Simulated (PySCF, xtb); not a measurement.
C4H6F2, SMILES C/C=C/C(F)F. One conformer was computed; it need not be the lowest.

Harmonic wavenumbers (cm⁻¹) from xtb 6.7.1 with GFN2-xTB at its own minimum, in rising order: 53, 161, 169, 188, 356, 414, 498, 640, 762, 908, 987, 994, 1006, 1039, 1122, 1139, 1242, 1264, 1277, 1294, 1398, 1468, 1475, 1732, 2848, 3009, 3023, 3048, 3070, 3089.

Q: What does PBE0-D3(BJ)/def2-SVP (PySCF 2.14.0) give at its own minimum? (The exact figures need the calculation; the answer reports its results.)

A: 92, 177, 200, 207, 374, 445, 556, 691, 828, 923, 1001, 1013, 1061, 1118, 1162, 1205, 1291, 1315, 1391, 1396, 1418, 1448, 1457, 1789, 3049, 3062, 3127, 3161, 3187, 3191. Paired by order, the mean absolute difference is 58 cm⁻¹ and the zero-point energies are 56.7 and 59.1 kcal/mol.
